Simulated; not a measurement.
All-electron atom: At in [Hg] 6p5 (the NIST ground configuration).

Calculated with a radial shooting solver on a logarithmic mesh with Libxc functionals: scalar-relativistic Kohn-Sham, PBE, spin-polarised, spherical densities, finite nucleus; open shells are filled with parallel spins first (spin-orbit coupling, left out, can overturn this in heavy ions); Fermi nuclear charge, rms radius 5.5391 fm.

Energy parts (hartree):
part                       energy
total                 -22859.9425
kinetic                26097.2751
electron-nucleus      -57264.2574
Hartree                 8718.0730
exchange-correlation    -411.0332

Orbitals (lengths in bohr, moments of r in powers of bohr; <r^-3> diverges for s and p1/2; r(90%) holds 90 % of the orbital's charge):
orbital  occ.  eigenvalue (hartree)  <r^-3>       <r^4>      <r^2>  r(90%)
1s up       1             -3522.684       -   2.954e-07  0.0003253  0.0281
1s down     1             -3522.683       -   2.954e-07  0.0003253  0.0281
2s up       1             -638.6919       -  0.00004198   0.004911   0.100
2s down     1             -638.6917       -  0.00004198   0.004911   0.100
2p up       3             -543.4464   34170  0.00003569   0.004236  0.0961
2p down     3             -543.4460   34170  0.00003569   0.004236  0.0961
3s up       1             -155.8392       -    0.001496    0.03151   0.243
3s down     1             -155.8388       -    0.001496    0.03151   0.243
3p up       3             -128.8017    8037    0.001698    0.03294   0.252
3p down     3             -128.8013    8037    0.001698    0.03294   0.252
3d up       5             -102.4231   952.5    0.001304    0.02731   0.237
3d down     5             -102.4228   952.5    0.001304    0.02731   0.237
4s up       1             -36.70215       -     0.03185     0.1489   0.520
4s down     1             -36.70151       -     0.03184     0.1489   0.520
4p up       3             -27.84315    2018     0.04308     0.1713   0.562
4p down     3             -27.84248    2018     0.04308     0.1713   0.562
4d up       5             -17.95991   213.6     0.05655     0.1903   0.603
4d down     5             -17.95915   213.6     0.05654     0.1903   0.603
4f up       7              -7.14809   44.99     0.08088     0.2071   0.657
4f down     7              -7.14723   45.00     0.08087     0.2071   0.657
5s up       1              -6.84814       -      0.6898     0.6962    1.12
5s down     1              -6.84630       -      0.6896     0.6962    1.12
5p up       3              -4.29403   408.9       1.188     0.9013    1.28
5p down     3              -4.29229   408.9       1.186     0.9008    1.28
5d up       5              -1.45770   30.83       3.422      1.451    1.67
5d down     5              -1.45382   30.93       3.378      1.444    1.67
6s up       1              -0.71977       -       28.27      4.317    2.84
6s down     1              -0.70064       -       28.10      4.296    2.83
6p up       3              -0.25495   39.50       104.4      7.913    3.93
6p down     2              -0.23351   39.29       110.8      8.078    3.98

The highest occupied level is 6p down at -6.354 eV. The density falls to 0.001 e/bohr^3 at r = 4.66 bohr. Spin moment in Bohr magnetons: 1.

The run behind this took 0.28 s of wall time on one thread (processor not recorded).
